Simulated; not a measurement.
Reactions of CH₇OPSi (`OC[SiH2]P`).

Gas-phase electronic energies from the program, PBE0-D4/def2-TZVP geometries. CCSD(T)/CBS adds triple-zeta CCSD(T) − MP2 to the extrapolated MP2 energy (def2 sets, frozen cores). This one scheme is used for every species. For As outer-core shells are correlated without core-valence functions, which leaves a few kJ/mol of doubt a bond. Scalar relativity is left out up to krypton. Each species was taken in one conformer, which may not be the lowest.

Order these by ΔE at CCSD(T)/CBS, lowest first. (Best estimate.)
A. `OC[SiH2]P` + `C1N[SiH2]O1` → `OCN1CO[SiH2]1` + `[SiH3]P`
B. `OC[SiH2]P` + `CCS[SiH2]C` → `C[SiH2]SP` + `CC[SiH2]CO`
C. `OC[SiH2]P` + H₂ → `[SiH3]P` + CH₃OH
D. `OC[SiH2]P` + `CC(O)CF` → `F[SiH2]P` + `CC(O)CCO`
E. `OC[SiH2]P` + silanol → `OC[SiH2]O[SiH3]` + PH₃
F. `OC[SiH2]P` + arsine → `OC[SiH2][AsH2]` + PH₃
G. `OC[SiH2]P` + `CCN(C)C` → `CN(C)P` + `CC[SiH2]CO`
H. `OC[SiH2]P` + `CO[SiH2]OC` → `CO[SiH2]CO` + `CO[SiH2]P`

D (-202.9 kJ/mol), E (-93.3 kJ/mol), C (-35.0 kJ/mol), B (-24.5 kJ/mol), F (-11.8 kJ/mol), G (-2.4 kJ/mol), A (+13.6 kJ/mol), H (+22.6 kJ/mol).

Largest T1 diagnostic: 0.013, for `[SiH3]P`.

Wall-clock times of runs on species here: PBE0-D4/def2-TZVP vibrational analysis (17 runs), 0.15 s to 3.5 min each. They ran on 2 to 4 threads of various AMD EPYC, Arm Neoverse and Intel Xeon processors (where recorded), plus one NVIDIA H100 GPU for one of the runs. Some shared hosts and GPUs; development build.
